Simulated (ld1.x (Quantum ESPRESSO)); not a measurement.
**Pseudopotential generation for Os (Z = 76): PAW, PBEsol, scalar-relativistic.**

Input for ld1.x (Quantum ESPRESSO) 7.5:

```
&input
   title='Os', zed=76., rel=1, dft='PBESOL', iswitch=3,
   config='[Xe] 4f14 5d6 6s1.5 6p0.5',
   nld=3, rlderiv=2.05, eminld=-9.0, emaxld=5.0, deld=0.04
 /
 &inputp
   pseudotype=3, lpaw=.true., tm=.true., lloc=-1, rcloc=1.30,
   nlcc=.true., new_core_ps=.true., rcore=1.60,
   which_augfun='BESSEL', rmatch_augfun=1.50,
   file_pseudopw='Os.UPF', file_wfcaegen='ae.wfc', file_wfcncgen='nc.wfc', file_beta='beta', file_chi='chi', file_wfcusgen='us.wfc'
 /
6
5S  1  0   2.00   0.00  1.65  1.90  0.0
6S  2  0   1.50   0.00  1.65  1.90  0.0
5P  2  1   6.00   0.00  1.55  1.70  0.0
6P  3  1   0.50   0.00  1.55  1.70  0.0
5D  3  2   6.00   0.00  1.40  1.60  0.0
5D  3  2   0.00  -0.20  1.40  1.60  0.0
 &test
   configts(1)='5s2 5p6 5d6 6s1.5 6p0.5'
 /
```

Command:

```bash
ld1.x < Os.in > Os.out
```

Resulting log (shortened: banner, matrices, multipoles, cross overlaps and the repeated all-electron block are left out):

```
Program LD1 v.7.5
     --------------------------- All-electron run ----------------------------

     Os
     scalar relativistic calculation

     atomic number is 76.00
     dft =PBESOL   lsd =0 sic =0 latt =0  beta=0.20 tr2=1.0E-14
     Exchange-correlation= PBESOL
                           (   1   4  10   8   0   0   0)
     mesh =1275 r(mesh) =  98.91557 a.u. xmin = -7.00 dx = 0.01250
     1 Ry =  13.60569312 eV, c = 137.03599908

     n l     nl                  e(Ry)          e(Ha)          e(eV)
     1 0     1S 1( 2.00)     -5428.2448     -2714.1224    -73855.0327
     2 0     2S 1( 2.00)      -945.4535      -472.7267    -12863.5498
     2 1     2P 1( 6.00)      -823.2777      -411.6389    -11201.2644
     3 0     3S 1( 2.00)      -220.0578      -110.0289     -2994.0384
     3 1     3P 1( 6.00)      -184.1924       -92.0962     -2506.0651
     4 0     4S 1( 2.00)       -46.4693       -23.2346      -632.2465
     4 1     4P 1( 6.00)       -34.7064       -17.3532      -472.2047
     3 2     3D 1(10.00)      -144.1335       -72.0667     -1961.0359
     5 0     5S 1( 2.00)        -6.8011        -3.4005       -92.5333
     5 1     5P 1( 6.00)        -3.8073        -1.9037       -51.8010
     4 2     4D 1(10.00)       -20.1113       -10.0557      -273.6286
     4 3     4F 1(14.00)        -3.8918        -1.9459       -52.9513
     5 2     5D 1( 6.00)        -0.5256        -0.2628        -7.1518
     6 0     6S 1( 1.50)        -0.5022        -0.2511        -6.8327
     6 1     6P 1( 0.50)        -0.1255        -0.0627        -1.7072

     final scf error:  4.3E-15 reached in  29 iterations

     Etot =  -34497.636313 Ry,  -17248.818156 Ha, -469364.253137 eV

     Ekin =   38242.442996 Ry,   19121.221498 Ha,  520314.943678 eV
     Encl =  -85511.852380 Ry,  -42755.926190 Ha,-1163448.021857 eV
     Eh   =   13438.124793 Ry,    6719.062397 Ha,  182835.002082 eV
     Exc  =    -666.351722 Ry,    -333.175861 Ha,   -9066.177041 eV

     normalization and overlap integrals

     s(1S/1S) =  1.000000  <r> =   0.0177  <r2> =    0.0004  r(max) =   0.0110
     s(2S/2S) =  1.000000  <r> =   0.0749  <r2> =    0.0066  r(max) =   0.0636
     s(2P/2P) =  1.000000  <r> =   0.0673  <r2> =    0.0055  r(max) =   0.0520
     s(3S/3S) =  1.000000  <r> =   0.1939  <r2> =    0.0430  r(max) =   0.1794
     s(3P/3P) =  1.000000  <r> =   0.1946  <r2> =    0.0439  r(max) =   0.1772
     s(4S/4S) =  1.000000  <r> =   0.4319  <r2> =    0.2106  r(max) =   0.4042
     s(4P/4P) =  1.000000  <r> =   0.4595  <r2> =    0.2401  r(max) =   0.4250
     s(3D/3D) =  1.000000  <r> =   0.1762  <r2> =    0.0364  r(max) =   0.1450
     s(5S/5S) =  1.000000  <r> =   1.0056  <r2> =    1.1356  r(max) =   0.9110
     s(5P/5P) =  1.000000  <r> =   1.1692  <r2> =    1.5490  r(max) =   1.0323
     s(4D/4D) =  1.000000  <r> =   0.4891  <r2> =    0.2769  r(max) =   0.4357
     s(4F/4F) =  1.000000  <r> =   0.5566  <r2> =    0.3823  r(max) =   0.4042
     s(5D/5D) =  1.000000  <r> =   1.7995  <r2> =    3.9041  r(max) =   1.3590
     s(6S/6S) =  1.000000  <r> =   2.9312  <r2> =    9.8189  r(max) =   2.4455
     s(6P/6P) =  1.000000  <r> =   4.5008  <r2> =   24.0100  r(max) =   3.4704

     ------------------------ End of All-electron run ------------------------

     --------------------- Generating PAW atomic setup --------------------

      Generating local potential from pseudized AE potential:
      Matching radius rcloc =   1.3000

      Local pseudo, rcloc= 1.309 Estimated cut-off energy=    14.65 Ry

      Computing core charge for nlcc:

       r > 1.62 : true rho core
      Core charge pseudized with two Bessel functions
      Integrated core pseudo-charge :   2.09
      Wfc-us  5S rcutus= 1.905  Estimated cut-off energy=    15.96 Ry
      Wfc-us  6S rcutus= 1.905  Estimated cut-off energy=    32.47 Ry
      Wfc-us  5P rcutus= 1.681  Estimated cut-off energy=    29.84 Ry
      Wfc-us  6P rcutus= 1.681  Estimated cut-off energy=    53.16 Ry
      Wfc-us  5D rcutus= 1.599  Estimated cut-off energy=    44.23 Ry
      Wfc-us  5D rcutus= 1.599  Estimated cut-off energy=    44.98 Ry

     Required augmentation: BESSEL   radius:    1.500000
     Suggested rho cutoff for augmentation:  44.01 Ry

     Estimated PAW energy = -822.559619 Ryd

     ------------------- End of pseudopotential generation -------------------

     Computing logarithmic derivative in   2.04018
     Computing logarithmic derivative in   2.04018
     Computing the partial wave expansion
     R is outside the sphere for l=    0 j= 0.00
     R is outside the sphere for l=    0 j= 0.00
     R is outside the sphere for l=    1 j= 0.00
     R is outside the sphere for l=    1 j= 0.00
     R is outside the sphere for l=    2 j= 0.00
     R is outside the sphere for l=    2 j= 0.00

     ---------------------- Testing the pseudopotential ----------------------

     Os
     scalar relativistic calculation

     atomic number is 76.00   valence charge is 16.00
     dft = SLA  PW   PSX  PSC   lsd =0 sic =0 latt =0  beta=0.20 tr2=1.0E-14
     mesh =1275 r(mesh) =  98.91557 xmin = -7.00 dx = 0.01250

     n l     nl             e AE (Ry)        e PS (Ry)    De AE-PS (Ry)
     1 0     5S   1( 2.00)       -6.80107       -6.80102       -0.00005
     2 1     5P   1( 6.00)       -3.80731       -3.80725       -0.00005
     3 2     5D   1( 6.00)       -0.52564       -0.52562       -0.00003
     2 0     6S   1( 1.50)       -0.50219       -0.50219        0.00000
     3 1     6P   1( 0.50)       -0.12548       -0.12547       -0.00001

     eps = 6.7E-15  iter =182

     Etot =  -34497.636313 Ry,  -17248.818156 Ha, -469364.253137 eV
     Etotps =  -822.559630 Ry,    -411.279815 Ha,  -11191.493904 eV

     Ekin =     327.628553 Ry,     163.814277 Ha,    4457.613555 eV
     Encl =    -631.929641 Ry,    -315.964821 Ha,   -8597.840774 eV
     Ehrt =     148.093358 Ry,      74.046679 Ha,    2014.912776 eV
     Ecxc =    -666.351900 Ry,    -333.175950 Ha,   -9066.179461 eV
     (Ecc =      -2.147696 Ry,      -1.073848 Ha,     -29.220887 eV)

     ---------------------- End of pseudopotential test ----------------------
```

Generation and configuration tests took about 5.4 s on one core of a shared server CPU.

Transferability test of the new file with ld1.x, input:

```
&input
   title='Os', zed=76., rel=1, dft='PBESOL', iswitch=2,
   config='[Xe] 4f14 5d6 6s1.5 6p0.5'
 /
 &test
   file_pseudo='Os.UPF', nconf=8,
   configts(1)='5s2 5p6 5d6 6s1.5 6p0.5',
   configts(2)='5s2 5p6 5d6 6s2 6p0',
   configts(3)='5s2 5p6 5d6 6s1 6p0',
   configts(4)='5s2 5p6 5d6 6s0 6p0',
   configts(5)='5s2 5p6 5d6 6s1 6p1',
   configts(6)='5s1 5p6 5d6 6s2 6p0',
   configts(7)='5s2 5p6 5d6 6s1.5 6p0',
   configts(8)='5s2 5p6 5d7 6s0 6p0'
 /
```

```bash
ld1.x < Os.test.in > Os.test.out
```

Pseudopotential blocks of its output, shortened (energy terms left out; the distinct warnings before each block abridged to one line each):

```
     Warning: convergence not achieved
     ---------------------- Testing the pseudopotential ----------------------

     n l     nl             e AE (Ry)        e PS (Ry)    De AE-PS (Ry)
     1 0     5S   1( 2.00)       -6.80107       -6.80102       -0.00005
     2 1     5P   1( 6.00)       -3.80731       -3.80725       -0.00005
     3 2     5D   1( 6.00)       -0.52564       -0.52562       -0.00003
     2 0     6S   1( 1.50)       -0.50219       -0.50219        0.00000
     3 1     6P   1( 0.50)       -0.12548       -0.12547       -0.00001

     eps = 9.7E-13  iter =201

     Etot =  -34497.636313 Ry,  -17248.818156 Ha, -469364.253138 eV
     Etotps =  -822.559630 Ry,    -411.279815 Ha,  -11191.493904 eV

     ---------------------- End of pseudopotential test ----------------------

          Warning: convergence not achieved
     ---------------------- Testing the pseudopotential ----------------------

     n l     nl             e AE (Ry)        e PS (Ry)    De AE-PS (Ry)
     1 0     5S   1( 2.00)       -6.73233       -6.73224       -0.00009
     2 1     5P   1( 6.00)       -3.73822       -3.73770       -0.00053
     3 2     5D   1( 6.00)       -0.46198       -0.46154       -0.00044
     2 0     6S   1( 2.00)       -0.45476       -0.45496        0.00020
     3 1     6P   1( 0.00)       -0.09062       -0.09052       -0.00010

     eps = 3.8E-12  iter =201

     Etot =  -34497.821361 Ry,  -17248.910680 Ha, -469366.770843 eV
     Etotps =  -822.744804 Ry,    -411.372402 Ha,  -11194.013322 eV
     dEtot_ae =      -0.185048 Ry
     dEtot_ps =      -0.185174 Ry,   Delta E=       0.000126 Ry

     ---------------------- End of pseudopotential test ----------------------

          ---------------------- Testing the pseudopotential ----------------------

     n l     nl             e AE (Ry)        e PS (Ry)    De AE-PS (Ry)
     1 0     5S   1( 2.00)       -7.32502       -7.32495       -0.00007
     2 1     5P   1( 6.00)       -4.33293       -4.33303        0.00010
     3 2     5D   1( 6.00)       -1.04243       -1.04253        0.00011
     2 0     6S   1( 1.00)       -0.96931       -0.96919       -0.00012
     3 1     6P   1( 0.00)       -0.51879       -0.51881        0.00003

     eps = 9.5E-15  iter = 91

     Etot =  -34497.114030 Ry,  -17248.557015 Ha, -469357.147125 eV
     Etotps =  -822.037168 Ry,    -411.018584 Ha,  -11184.385445 eV
     dEtot_ae =       0.522282 Ry
     dEtot_ps =       0.522462 Ry,   Delta E=      -0.000180 Ry

     ---------------------- End of pseudopotential test ----------------------

          Warning: convergence not achieved
     ---------------------- Testing the pseudopotential ----------------------

     n l     nl             e AE (Ry)        e PS (Ry)    De AE-PS (Ry)
     1 0     5S   1( 2.00)       -7.99351       -7.99392        0.00041
     2 1     5P   1( 6.00)       -5.00198       -5.00223        0.00025
     3 2     5D   1( 6.00)       -1.68717       -1.68720        0.00003
     2 0     6S   1( 0.00)       -1.52758       -1.52798        0.00041
     3 1     6P   1( 0.00)       -1.00186       -1.00186        0.00000

     eps = 1.3E-13  iter =201

     Etot =  -34495.868979 Ry,  -17247.934490 Ha, -469340.207343 eV
     Etotps =  -820.791771 Ry,    -410.395886 Ha,  -11167.440957 eV
     dEtot_ae =       1.767333 Ry
     dEtot_ps =       1.767859 Ry,   Delta E=      -0.000526 Ry

     ---------------------- End of pseudopotential test ----------------------

          ---------------------- Testing the pseudopotential ----------------------

     n l     nl             e AE (Ry)        e PS (Ry)    De AE-PS (Ry)
     1 0     5S   1( 2.00)       -6.86453       -6.86442       -0.00011
     2 1     5P   1( 6.00)       -3.87099       -3.87115        0.00017
     3 2     5D   1( 6.00)       -0.58361       -0.58377        0.00016
     2 0     6S   1( 1.00)       -0.54409       -0.54394       -0.00016
     3 1     6P   1( 1.00)       -0.15556       -0.15558        0.00002

     eps = 7.9E-15  iter = 21

     Etot =  -34497.444989 Ry,  -17248.722495 Ha, -469361.650048 eV
     Etotps =  -822.368311 Ry,    -411.184155 Ha,  -11188.890867 eV
     dEtot_ae =       0.191324 Ry
     dEtot_ps =       0.191320 Ry,   Delta E=       0.000004 Ry

     ---------------------- End of pseudopotential test ----------------------

          Warning: convergence not achieved
     Warning: n=1, l=0 expected 0 nodes, found 1
     Warning: n=2, l=0 expected 1 nodes, found 2
     Warning: n=2, l=1 expected 0 nodes, found 1
     ---------------------- Testing the pseudopotential ----------------------

     n l     nl             e AE (Ry)        e PS (Ry)    De AE-PS (Ry)
     1 0     5S   1( 1.00)       -7.75441       -7.76650        0.01208  !
     2 1     5P   1( 6.00)       -4.70851       -4.71540        0.00689  !
     3 2     5D   1( 6.00)       -1.28356       -1.28480        0.00124
     2 0     6S   1( 2.00)       -1.06516       -1.06592        0.00076
     3 1     6P   1( 0.00)       -0.57152       -0.57147       -0.00005

     eps = 1.7E-11  iter =201

     Etot =  -34490.597343 Ry,  -17245.298672 Ha, -469268.483078 eV
     Etotps =  -815.510033 Ry,    -407.755016 Ha,  -11095.579242 eV
     dEtot_ae =       7.038970 Ry
     dEtot_ps =       7.049598 Ry,   Delta E=      -0.010628 Ry

     ---------------------- End of pseudopotential test ----------------------

          Warning: convergence not achieved
     ---------------------- Testing the pseudopotential ----------------------

     n l     nl             e AE (Ry)        e PS (Ry)    De AE-PS (Ry)
     1 0     5S   1( 2.00)       -7.01808       -7.01800       -0.00008
     2 1     5P   1( 6.00)       -4.02511       -4.02494       -0.00017
     3 2     5D   1( 6.00)       -0.74297       -0.74286       -0.00012
     2 0     6S   1( 1.50)       -0.70537       -0.70543        0.00006
     3 1     6P   1( 0.00)       -0.29555       -0.29552       -0.00003

     eps = 1.6E-11  iter =201

     Etot =  -34497.532058 Ry,  -17248.766029 Ha, -469362.834682 eV
     Etotps =  -822.455325 Ry,    -411.227662 Ha,  -11190.074754 eV
     dEtot_ae =       0.104255 Ry
     dEtot_ps =       0.104306 Ry,   Delta E=      -0.000051 Ry

     ---------------------- End of pseudopotential test ----------------------

          Warning: convergence not achieved
     ---------------------- Testing the pseudopotential ----------------------

     n l     nl             e AE (Ry)        e PS (Ry)    De AE-PS (Ry)
     1 0     5S   1( 2.00)       -7.12088       -7.12020       -0.00068
     2 1     5P   1( 6.00)       -4.14170       -4.14123       -0.00047
     3 2     5D   1( 7.00)       -0.90210       -0.90197       -0.00013
     2 0     6S   1( 0.00)       -0.89438       -0.89526        0.00088
     3 1     6P   1( 0.00)       -0.47209       -0.47212        0.00004

     eps = 1.9E-11  iter =201

     Etot =  -34497.153992 Ry,  -17248.576996 Ha, -469357.690831 eV
     Etotps =  -822.076802 Ry,    -411.038401 Ha,  -11184.924698 eV
     dEtot_ae =       0.482321 Ry
     dEtot_ps =       0.482828 Ry,   Delta E=      -0.000507 Ry

     ---------------------- End of pseudopotential test ----------------------
```
